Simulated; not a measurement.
`OC[SiH](O)F` + H₂S → `OC[SiH](O)S` + H–F  (ligand exchange at the Si–F bond)

Gas-phase electronic energies from the program, PBE0-D4/def2-TZVP geometries. CBS: MP2 limit from def2 TZ/QZ plus the TZ coupled-cluster correction, frozen cores. This one scheme is used for every species. Functionals use def2-TZVPP. B3LYP here is the variant with VWN-RPA as its local correlation; programs differ in this. One conformer a species, not always the lowest.

CCSD(T)/CBS gives +0.88 eV.

Q: Another level gave +0.99 eV. Which?
A. B2PLYP/def2-TZVPP
B. PBE/def2-TZVPP
C. B3LYP-D4/def2-TZVPP
D. PBE-D4/def2-TZVPP

A: A. B2PLYP 0.99, PBE-D4 0.76, B3LYP-D4 0.93, PBE 0.82 eV.

Largest T1 diagnostic among the species: 0.011.

The D4 term adds −0.10 eV with B3LYP and −0.06 eV with PBE0; it sums over pairs of atoms, weighted by their polarisabilities, and B3LYP, whose exchange is more repulsive, gets the larger term. In def2-TZVPP, CCSD(T) changes the Hartree–Fock value by −0.26 eV (the triples alone add −0.05 eV) and MP2 changes it by −0.33 eV.

CCSD(T)/CBS has its own doubt, a few kJ/mol and more with outer-core shells, so smaller differences from it don't rank the levels.

Wall times of runs on species here (2 to 11 atoms): PBE-D4/def2-TZVPP single point (4 runs), 0.2 to 2.7 s each; CCSD(T)/def2-TZVPP single point (4 runs), 0.25 s to 3.2 min each. They ran on 2 to 4 threads of Arm Neoverse V1 or Arm Neoverse V2 (where recorded). Some hosts were shared, and the program was a development build.
